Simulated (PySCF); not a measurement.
## How the electrostatic solvation energy scales with the dielectric constant

System: CH₆GeO₂ (SMILES [CH3][GeH]([OH])[OH]), singlet, at a GFN2-xTB geometry. Level: HF/6-31G in PySCF. Sums are taken with unrounded values, so a last digit can differ.

IEF-PCM at a fixed geometry gives E(solvent) - E(gas) = -11.66 kcal/mol in methanol (ε = 32.613). Other solvents: dichloromethane (ε = 8.93), tetrahydrofuran (ε = 7.4257).

### Question
Estimate the other solvents by scaling with f(ε) = (ε - 1)/(2ε + 1) (Onsager, for a dipole).

### Answer
f = 0.4774 for methanol; each estimate is -11.66 × f(ε)/0.4774.
| solvent | f(ε) | estimate (kcal/mol) | IEF-PCM run (kcal/mol) |
|---|---|---|---|
| dichloromethane | 0.4205 | -10.27 | -10.14 |
| tetrahydrofuran | 0.4054 | -9.90 | -9.75 |
The scaling leaves out higher multipoles, the cavity's shape and the solute's polarisation. Cavity and dispersion terms are in neither column.
